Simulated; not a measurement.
Values are calculated unless marked as measured or tabulated.
All-electron atom: Md XVI in [Hg] 5f6.

Level of theory: non-relativistic Kohn-Sham, LDA (Slater exchange, Perdew-Wang correlation), spin-unpolarised, spherical densities, point nucleus; relativity is left out, which matters for an element this heavy (a radial shooting solver on a logarithmic mesh with Libxc functionals).

Energy parts (eV):
| part | energy |
|---|---|
| total | -869575.74 |
| kinetic | 869373.54 |
| electron-nucleus | -2038722.97 |
| Hartree | 312964.07 |
| exchange-correlation | -13190.38 |

Orbitals (lengths in bohr, moments of r in powers of bohr; r(max) is where P^2 peaks):
[
 {"orbital": "1s", "occ.": "2", "eigenvalue (eV)": "-122174.1", "r(max)": "0.009943"},
 {"orbital": "2s", "occ.": "2", "eigenvalue (eV)": "-21836.87", "r(max)": "0.05366"},
 {"orbital": "2p", "occ.": "6", "eigenvalue (eV)": "-21208.00", "r(max)": "0.04146"},
 {"orbital": "3s", "occ.": "2", "eigenvalue (eV)": "-5887.344", "r(max)": "0.1442"},
 {"orbital": "3p", "occ.": "6", "eigenvalue (eV)": "-5572.303", "r(max)": "0.1348"},
 {"orbital": "3d", "occ.": "10", "eigenvalue (eV)": "-4981.636", "r(max)": "0.1046"},
 {"orbital": "4s", "occ.": "2", "eigenvalue (eV)": "-1765.759", "r(max)": "0.3105"},
 {"orbital": "4p", "occ.": "6", "eigenvalue (eV)": "-1615.308", "r(max)": "0.3063"},
 {"orbital": "4d", "occ.": "10", "eigenvalue (eV)": "-1332.950", "r(max)": "0.2924"},
 {"orbital": "4f", "occ.": "14", "eigenvalue (eV)": "-937.9116", "r(max)": "0.2430"},
 {"orbital": "5s", "occ.": "2", "eigenvalue (eV)": "-602.5172", "r(max)": "0.6183"},
 {"orbital": "5p", "occ.": "6", "eigenvalue (eV)": "-539.5583", "r(max)": "0.6312"},
 {"orbital": "5d", "occ.": "10", "eigenvalue (eV)": "-426.3021", "r(max)": "0.6600"},
 {"orbital": "5f", "occ.": "6", "eigenvalue (eV)": "-284.9327", "r(max)": "0.7251"},
 {"orbital": "6s", "occ.": "2", "eigenvalue (eV)": "-273.7724", "r(max)": "1.191"},
 {"orbital": "6p", "occ.": "0", "eigenvalue (eV)": "-249.2182", "r(max)": "1.245"},
 {"orbital": "7s", "occ.": "0", "eigenvalue (eV)": "-158.4959", "r(max)": "2.052"}
]

The highest occupied level is 6s at -273.77 eV. Summed over all electrons, <r^2> = 21.04 bohr^2, which gives a Langevin (diamagnetic) susceptibility term of -16.7 x 10^-6 cm^3/mol. The density falls to 0.001 e/bohr^3 at r = 2.26 bohr.

Run time: the calculation behind this took 0.13 s on one thread (processor not recorded).
